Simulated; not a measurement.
Polarisabilities and homonuclear dispersion coefficients (atomic units). Level of theory: scalar-relativistic Kohn-Sham, LDA (Slater exchange, Perdew-Wang correlation), spin-polarised, spherical densities, finite nucleus; open shells are filled with parallel spins first (spin-orbit coupling, left out, can overturn this in heavy ions); Fermi nuclear charge, rms radius of each element as measured or else 0.836 A^(1/3) + 0.57 fm (a radial shooting solver on a logarithmic mesh with Libxc functionals). Response by self-consistent Sternheimer equations with the Hartree and adiabatic LDA kernel, the relativistic mass of each level held fixed and spin-orbit coupling left out. For heavy and open-shell atoms this level of theory can miss by tens of per cent. "Uncoupled" leaves out the induced potential. Quadrupole and octupole values are given only where no p, d or f shell is open.

species      configuration  alpha1 (bohr^3)  alpha1, uncoupled  alpha2 (bohr^5)  alpha3 (bohr^7)     C6     C8  recommended alpha1
Hs2+     [Rn] 5f14 6d5 7s1            17.74              30.57                -                -  155.9      -                   -
Pa2+          [Rn] 5f2 6d1            23.58              38.61                -                -  172.5      -                   -
Rh            [Kr] 4d8 5s1            51.34              86.70                -                -  453.6      -           66 +/- 10
Yb+          [Xe] 4f14 6s1            54.05              84.25            752.4             7772  408.4  25100                   -
Mn3+              [Ar] 3d4            2.082              2.619                -                -  5.211      -                   -
Bi+               [Hg] 6p2            27.21              42.74                -                -  250.9      -                   -

Recommended values: Schwerdtfeger and Nagle, table of static dipole polarisabilities (2023 update), measured or computed.

Time and hardware: 6 timed runs behind this took 1.6 to 6.4 s of wall time each (median 4.4 s), on one thread (processor not recorded).
